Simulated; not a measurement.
Total energies of CoCp(PH3)2 (C₅H₁₁CoP₂) from the program at PBE-D4/def2-TZVP, gas phase (1 Eh = 27.2114 eV = 2625.5 kJ/mol). The reference geometry is relaxed at PBE0-D4/def2-SVP.

```tsv
state	geometry	energy (Eh)
charge 0 singlet	reference	-2261.98457
charge 1 doublet	reference	-2261.75803
charge 0 triplet	relaxed at PBE0-D4/def2-SVP	-2261.95526
free Co atom (quartet)	–	-1382.48419
free C atom (triplet)	–	-37.79597
free H atom (doublet)	–	-0.49962
free P atom (quartet)	–	-341.10299
```

Question: Work out the vertical ionisation energy to the doublet.

Answer: E(charge 1 doublet) − E(charge 0 singlet) = -2261.75803 − (-2261.98457) = 0.22654 Eh = 6.16 eV. For comparison, −ε of the highest occupied level is 3.65 eV at this level, 2.51 eV less.

Question: Which of the charge 0 states is lowest, and how far above it are the others?

Answer: The singlet. triplet: -2261.95526 − (-2261.98457) = 0.02931 Eh = 77.0 kJ/mol.

Question: What is the binding energy per atom against free atoms?

Answer: Atoms: 1 × (-1382.48419) + 5 × (-37.79597) + 11 × (-0.49962) + 2 × (-341.10299) = -2259.16584 Eh. Binding: -2259.16584 − (-2261.98457) = 2.81873 Eh = 76.70 eV, or 4.04 eV for each of 19 atoms (no zero-point energy, no counterpoise term).

Cost: 3 timed runs behind this (PBE-D4/def2-TZVP single point; inputs of 19 atoms) needed 8 to 18 s of wall time each, on 4 threads of Arm Neoverse V1. Launch command: `dft run in.yaml --threads 4 --pin off --events-out ev --progress --plain --max-ram 4787MiB`. The hosts were shared, and the program was a development build.
